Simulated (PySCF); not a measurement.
Computed with TPSSh-D3(BJ)/def2-TZVP in PySCF 2.14.0. Gas-phase values, no solvent. One relaxed conformer stands for a flexible species; it need not be the lowest. 

Reference species (SMILES): `[H]/[O+]=C\C(C)C` (C–C–C–O torsion 119°) (charge +1, multiplicity 1).

| Item | Result |
|---|---|
| HOMO–LUMO gap | 5.70 eV |
| LUMO | -8.63 eV |

Changed species: `[H]/[O+]=C/N(C)C` (C–N–C–O torsion 0°) (X = dimethylamino, proton added; the reference has X = isopropyl, proton added).

Task: What does the change do to the HOMO–LUMO gap and LUMO?

Result: the HOMO–LUMO gap rises by 0.80 eV, to 6.50 eV; the LUMO rises by 2.02 eV, to -6.61 eV.
